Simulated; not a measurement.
Calculated with an electronic-structure code (gas phase, PBE0-D4/def2-TZVP geometries, no zero-point term in ΔE). CCSD(T)/CBS adds triple-zeta CCSD(T) − MP2 to the extrapolated MP2 energy (def2 sets, frozen cores). DFT in def2-TZVPP. B3LYP here is the variant with VWN-RPA as its local correlation; programs differ in this. HSE06 is defined as in plane-wave codes. For Mg outer-core shells are correlated without core-valence functions, which leaves a few kJ/mol of doubt a bond. Scalar relativity is left out up to krypton. Each species was taken in one conformer, which may not be the lowest.

Consider the redistribution: `CC(C)[O][Mg][Cl]` + `[SiH3][N]([SiH3])[Zn][Cl]` → `[SiH3][N]([SiH3])[Mg][Cl]` + `CC(C)[O][Zn][Cl]`.

`CC(C)[O][Mg][Cl]`:

Cartesian coordinates in Å:
```
C -0.664 0.483 -1.304
C 0.443 0.057 -0.353
C 0.796 1.171 0.619
O 0.080 -1.090 0.333
Mg -0.534 -2.439 1.267
Cl -1.268 -4.136 2.416
H -0.372 1.360 -1.888
H -1.568 0.731 -0.741
H -0.902 -0.327 -1.998
H 1.340 -0.161 -0.956
H -0.078 1.434 1.222
H 1.132 2.068 0.092
H 1.594 0.849 1.292
```

`[SiH3][N]([SiH3])[Zn][Cl]`:

Cartesian coordinates in Å:
```
Si -0.010 1.639 0.109
N -0.090 -0.063 -0.162
Si 0.588 -1.240 0.903
Zn -0.947 -0.654 -1.658
Cl -1.927 -1.330 -3.370
H -0.671 2.326 -1.037
H 1.398 2.117 0.203
H -0.707 2.036 1.364
H 0.350 -2.591 0.319
H 2.054 -1.047 1.075
H -0.037 -1.193 2.254
```

`[SiH3][N]([SiH3])[Mg][Cl]`:

Cartesian coordinates in Å:
```
Si 0.252 -1.405 -0.850
N -0.065 -0.020 0.106
Si 0.414 1.587 -0.238
Mg -1.051 -0.289 1.719
Cl -2.172 -0.597 3.554
H 1.705 -1.694 -1.013
H -0.366 -2.572 -0.140
H -0.349 -1.335 -2.212
H 1.892 1.766 -0.306
H -0.095 2.439 0.886
H -0.163 2.120 -1.505
```

`CC(C)[O][Zn][Cl]`:

Cartesian coordinates in Å:
```
C 0.104 -0.421 -1.370
C 0.630 0.389 -0.200
C -0.423 1.334 0.348
O 1.146 -0.444 0.810
Zn 0.146 -1.616 1.682
Cl -0.889 -3.041 2.800
H -0.210 0.221 -2.197
H -0.768 -1.012 -1.060
H 0.871 -1.107 -1.734
H 1.482 0.989 -0.552
H -1.303 0.769 0.682
H -0.758 2.047 -0.410
H -0.029 1.891 1.200
```

```tsv
level	ΔE (kJ/mol)	difference from CCSD(T)/CBS
LDA (SPW92)	24.9	-4.9
PBE-D4	22.6	-7.2
revPBE-D4	21.4	-8.4
BLYP-D4	26.2	-3.6
r2SCAN-D4	25.6	-4.2
PBE0-D4	27.7	-2.1
B3LYP-D4	30.4	0.6
r2SCANh-D4	27.5	-2.3
r2SCAN0-D4	30.0	0.2
HSE06-D4	27.3	-2.5
CAM-B3LYP-D4	33.9	4.1
ωB97X-V	30.2	0.4
ωB97M-V	30.4	0.6
B2PLYP	31.9	2.1
PBE-QIDH	31.3	1.5
PBE	23.4	-6.4
revPBE	23.4	-6.4
BLYP	27.9	-1.9
r2SCAN	25.9	-3.9
PBE0	28.3	-1.5
B3LYP	31.6	1.8
r2SCANh	27.8	-2.0
r2SCAN0	30.3	0.5
HSE06	28.0	-1.8
BHLYP	35.9	6.1
CAM-B3LYP	34.6	4.8
LC-ωPBE	33.1	3.3
RPA@PBE/def2-TZVPP	26.7	-3.1
HF/def2-SVP	50.0	20.2
MP2/def2-SVP	42.4	12.6
CCSD/def2-SVP	41.5	11.7
CCSD(T)/def2-SVP	39.6	9.8
MP2/def2-TZVPP	33.4	3.6
SCS-MP2/def2-TZVPP	33.5	3.7
CCSD/def2-TZVPP	32.0	2.2
CCSD(T)/def2-TZVPP	29.5	-0.3
HF/def2-QZVPP	38.4	8.6
SCS-MP2/def2-QZVPP	33.7	3.9
HF/CBS(def2)	38.4	8.6
CCSD/CBS(def2)	32.4	2.6
CCSD(T)/CBS	29.8	0
```

Largest T1 diagnostic among the species: 0.014.

At CCSD(T), def2-SVP lies +9.8 kJ/mol from the extrapolated value and def2-TZVPP −0.3 kJ/mol. From PBE to PBE0 (25 % exact exchange), in def2-TZVPP and without D4, ΔE moves by +5.0 kJ/mol. Leaving LDA and LC-ωPBE aside and taking each functional with its dispersion term where it has one, the values, not all of them listed here, spread over 13.7 kJ/mol, from revPBE-D4 to BHLYP-D4.

CCSD(T)/CBS has its own doubt, a few kJ/mol and more with outer-core shells, so smaller differences from it don't rank the levels.

Wall times of runs on species here (11 to 13 atoms): BLYP-D4/def2-TZVPP single point (4 runs), 2.2 to 11 s each on 2 to 4 threads, plus one NVIDIA H100 GPU for one of the runs; PBE0-D4/def2-TZVPP single point (4 runs), 3.5 to 6.5 s each on 2 to 4 threads, plus one NVIDIA H100 GPU for one of the runs; CAM-B3LYP-D4/def2-TZVPP single point (4 runs), 3.8 to 12 s each on 2 to 4 threads, plus one NVIDIA H100 GPU for one of the runs; B97M-V/def2-TZVPP single point (4 runs), 8.5 to 15 s each on 2 to 4 threads, plus one NVIDIA H100 GPU for one of the runs; wB97M-V/def2-TZVPP single point (4 runs), 14 to 19 s each on 2 to 4 threads, plus one NVIDIA H100 GPU for one of the runs; CCSD(T)/def2-TZVPP single point (2 runs), 3.4 to 20 min each on 4 threads. They ran on various AMD EPYC, Arm Neoverse and Intel Xeon processors. The hosts and some GPUs were shared, so the times are rough. The program was a development build.
